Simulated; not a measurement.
Ds, 110 electrons, occupied as [Rn] 5f14 6d9 7p1 (a chosen configuration; the ground configuration is not known).

Calculated with a radial shooting solver on a logarithmic mesh with Libxc functionals: scalar-relativistic Kohn-Sham, PBEsol, spin-polarised, spherical densities, finite nucleus; open shells are filled with parallel spins first (spin-orbit coupling, left out, can overturn this in heavy ions); Fermi nuclear charge, rms radius 6.05 fm (estimated from 0.836 A^(1/3) + 0.57 fm).

Energy parts (eV):
part                       energy
total                 -1215372.14
kinetic                1583209.60
electron-nucleus      -3216671.68
Hartree                 435760.13
exchange-correlation    -17670.19

Orbitals (lengths in bohr, moments of r in powers of bohr; r(max) is where P^2 peaks; r(90%) holds 90 % of the orbital's charge):
| orbital | occ. | eigenvalue (eV) | <r^4> | r(90%) | <1/r> | r(max) |
|---|---|---|---|---|---|---|
| 1s up | 1 | -182863.9 | 6.996e-08 | 0.0193 | 178.4 | 0.005538 |
| 1s down | 1 | -182863.9 | 6.996e-08 | 0.0193 | 178.4 | 0.005538 |
| 2s up | 1 | -36888.96 | 8.625e-06 | 0.0674 | 42.15 | 0.03556 |
| 2s down | 1 | -36888.93 | 8.625e-06 | 0.0674 | 42.15 | 0.03556 |
| 2p up | 3 | -28086.95 | 0.00001010 | 0.0700 | 30.60 | 0.03265 |
| 2p down | 3 | -28086.92 | 0.00001010 | 0.0700 | 30.60 | 0.03265 |
| 3s up | 1 | -9831.281 | 0.0003062 | 0.164 | 15.09 | 0.1026 |
| 3s down | 1 | -9831.268 | 0.0003062 | 0.164 | 15.09 | 0.1026 |
| 3p up | 3 | -7476.334 | 0.0004422 | 0.180 | 11.96 | 0.1106 |
| 3p down | 3 | -7476.320 | 0.0004422 | 0.180 | 11.96 | 0.1106 |
| 3d up | 5 | -5987.860 | 0.0003551 | 0.171 | 10.80 | 0.09151 |
| 3d down | 5 | -5987.838 | 0.0003551 | 0.171 | 10.80 | 0.09151 |
| 4s up | 1 | -2773.299 | 0.005741 | 0.339 | 6.606 | 0.2275 |
| 4s down | 1 | -2773.273 | 0.005741 | 0.339 | 6.606 | 0.2275 |
| 4p up | 3 | -2010.623 | 0.009144 | 0.381 | 5.422 | 0.2532 |
| 4p down | 3 | -2010.599 | 0.009144 | 0.381 | 5.422 | 0.2532 |
| 4d up | 5 | -1444.085 | 0.01113 | 0.402 | 4.857 | 0.2559 |
| 4d down | 5 | -1444.057 | 0.01113 | 0.402 | 4.857 | 0.2559 |
| 4f up | 7 | -909.8026 | 0.01027 | 0.396 | 4.502 | 0.2159 |
| 4f down | 7 | -909.7755 | 0.01027 | 0.396 | 4.502 | 0.2159 |
| 5s up | 1 | -701.8611 | 0.08445 | 0.661 | 3.122 | 0.4545 |
| 5s down | 1 | -701.8016 | 0.08445 | 0.661 | 3.122 | 0.4545 |
| 5p up | 3 | -449.3180 | 0.1527 | 0.767 | 2.568 | 0.5186 |
| 5p down | 3 | -449.2648 | 0.1527 | 0.767 | 2.568 | 0.5186 |
| 5d up | 5 | -245.0798 | 0.2675 | 0.885 | 2.187 | 0.5715 |
| 5d down | 5 | -245.0245 | 0.2673 | 0.885 | 2.187 | 0.5715 |
| 6s up | 1 | -120.5661 | 1.583 | 1.37 | 1.396 | 0.9109 |
| 6s down | 1 | -120.3388 | 1.577 | 1.37 | 1.397 | 0.9105 |
| 5f up | 7 | -58.0203 | 0.7557 | 1.14 | 1.729 | 0.6397 |
| 5f down | 7 | -57.9114 | 0.7506 | 1.14 | 1.730 | 0.6396 |
| 6p up | 3 | -55.2661 | 4.237 | 1.76 | 1.066 | 1.109 |
| 6p down | 3 | -54.8531 | 4.202 | 1.76 | 1.068 | 1.108 |
| 7s up | 0 | -10.1155 | 90.62 | 3.80 | 0.4899 | 2.198 |
| 7s down | 0 | -9.3085 | 89.86 | 3.79 | 0.4922 | 2.190 |
| 6d up | 5 | -8.1586 | 34.16 | 2.94 | 0.6833 | 1.491 |
| 6d down | 4 | -7.4918 | 33.08 | 2.91 | 0.6879 | 1.486 |
| 7p up | 1 | -2.2069 | 906.8 | 6.75 | 0.2857 | 3.445 |

The highest occupied level is 7p up at -2.207 eV. The configuration is held as typed, so some empty levels lie below it. The density falls to 0.001 e/bohr^3 at r = 4.75 bohr. Spin moment in Bohr magnetons: 2. The spin density at the nucleus is -30.15 e/bohr^3 (1s -0.70, 2s -1.91, 3s 0.87, 4s 1.20, 5s 0.17, 6s -29.78). The electron density at the nucleus is 3.357e+07 e/bohr^3 (large components only).

Run time: the calculation behind this took 0.38 s (wall time) on one thread (processor not recorded).
